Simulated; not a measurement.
```yaml
crystal:
  periodic: [false, false, false]
  atoms:
    - {symbol: Mo, position_ang: [-1.829685, 0.642254, -2.208789]}
    - {symbol: Mo, position_ang: [0.571271, 0.463242, -0.777919]}
    - {symbol: Mo, position_ang: [0.961086, -0.551828, 1.784958]}
    - {symbol: O, position_ang: [0.020232, -0.063814, 3.396108]}
    - {symbol: O, position_ang: [0.881276, 1.231211, 0.950340]}
    - {symbol: O, position_ang: [1.888454, 0.398751, -1.843889]}
    - {symbol: O, position_ang: [-1.459860, -0.048161, -3.742217]}
    - {symbol: O, position_ang: [2.567740, -1.019808, 2.064392]}
    - {symbol: O, position_ang: [-0.645119, 1.857833, -1.389455]}
    - {symbol: O, position_ang: [-2.971920, -0.230717, -1.264024]}
    - {symbol: O, position_ang: [-0.260499, -1.456199, 2.965592]}
    - {symbol: O, position_ang: [0.277035, -1.222773, 0.064893]}
basis:
  gaussian: {orbitals: def2-TZVPD, initial_orbitals: start.molden}
total_charge: -1
magnetization: {spin_polarized: true, initial_magnetization: 1}
hamiltonian: {xc: pbe0, dispersion: d4}
scf: {omitted_lower_state_checks: [starts]}
output: {orbitals: {seedname: orbitals}}
```

The file start.molden holds the orbitals of an earlier run on this structure, at another level or in another basis.

```sh
$ dft run in.yaml --threads 4 --pin off --events-out ev --progress --plain --max-ram 6963MiB
```

Does this run fit into the memory that it is given?

No. It has 480 basis functions, and the program plans for 8 GiB where 7 GiB are given.

Timing: the PBE0-D4/def2-TZVPD single point behind this (12 atoms in its input) lasted 13 s of wall time on 4 threads of Arm Neoverse V2. The host was shared with other jobs. The program was a development build.
